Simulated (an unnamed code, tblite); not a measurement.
Removing and adding an electron: W(C6H5CF3)(CO)3 (C10H5F3O3W). The state is a singlet with charge 0. Geometry: PBE-D4/def2-SVP. The unnamed code, gas phase; energy differences of separate SCF runs; the oxidised species was run as a doublet alone; the reduced species was run as a doublet alone.

```xyz
22

W     0.935   -0.294   -0.174
C    -1.259    0.555   -0.046
C    -1.996    1.425   -1.033
F    -2.119    0.816   -2.234
F    -1.369    2.608   -1.218
F    -3.251    1.701   -0.595
C    -0.482    1.145    1.005
C     0.144    0.328    1.996
C     0.077   -1.093    1.869
C    -0.709   -1.703    0.840
C    -1.331   -0.876   -0.140
H    -0.387    2.238    1.051
H     0.731    0.789    2.800
H     0.610   -1.727    2.591
H    -0.775   -2.796    0.763
H    -1.886   -1.329   -0.973
C     2.650   -1.266    0.139
O     3.637   -1.850    0.360
C     2.039    1.272   -0.726
O     2.647    2.223   -1.026
C     1.044   -0.902   -2.070
O     1.051   -1.262   -3.180
```

In the def2 sets W takes a core potential; there is no spin–orbit coupling. The xTB rows come from tblite. LC-ωPBE has ω = 0.4 bohr⁻¹. Correlated methods freeze 16 core orbitals; core or outer-core shells of W are correlated, in sets that lack core-valence functions. Single mean-field runs in def2-TZVP are fitted with def2-universal-jkfit. HOMO above LUMO, or a gap near zero within one spin, warns that the state may not be the lowest or that an electron is smeared out.

| level | −HOMO (eV) | vertical IE (eV) | −LUMO (eV) | vertical EA (eV) | HOMO–LUMO gap (eV) | IE − EA (eV) | remarks |
| --- | --- | --- | --- | --- | --- | --- | --- |
| GFN1-xTB | 11.57 | 14.08 | 9.11 | 6.69 | 2.46 | 7.38 | – |
| GFN2-xTB | 10.24 | 12.73 | 8.18 | 5.74 | 2.06 | 6.99 | – |
| PBE-D4/def2-TZVP | 5.58 | 7.97 | 2.92 | 0.77 | 2.66 | 7.20 | HOMO above zero (-1 doublet), gap within one spin near zero (+1 doublet) |
| r2SCAN-D4/def2-TZVP | 5.74 | 7.94 | 2.85 | 0.77 | 2.89 | 7.17 | HOMO above zero (-1 doublet) |
| PBE0-D4/def2-TZVP | 6.43 | 7.91 | 2.17 | 0.75 | 4.25 | 7.16 | HOMO above zero (-1 doublet) |
| r2SCAN0-D4/def2-TZVP | 6.55 | 7.89 | 2.14 | 0.79 | 4.40 | 7.10 | HOMO above zero (-1 doublet) |
| LC-ωPBE/def2-TZVP | 8.43 | 7.64 | 0.23 | 0.75 | 8.19 | 6.89 | – |
| PBE-QIDH/def2-TZVP | – | 8.02 | – | 0.61 | – | 7.41 | test for broken spin undecided (singlet) |

   A HOMO above zero means that the electron is unbound at that level or that self-interaction error raises the level; the energy of removing that electron tells which. Raw xTB energy differences between charge states are shifted by several eV; the methods need an empirical correction for them. Sets without diffuse functions give affinities that are too small.

Cost (inputs of 22 atoms): wall time on AMD EPYC 7R13, plus one NVIDIA H100 GPU for 18 of the runs. For example: LC-wPBE/def2-TZVP single point in the unnamed code (3 runs), 4.7 to 17 s each on one NVIDIA H100 GPU, with 2 threads; PBE0-D4/def2-TZVP single point in the unnamed code (3 runs), 4.5 to 22 s each on one NVIDIA H100 GPU, with 2 threads; r2SCAN0-D4/def2-TZVP single point in the unnamed code (3 runs), 4.8 to 21 s each on one NVIDIA H100 GPU, with 2 threads. Each time covers all that its run computed. The hosts and some GPUs were shared, so the times are rough. The unnamed code was a development build.
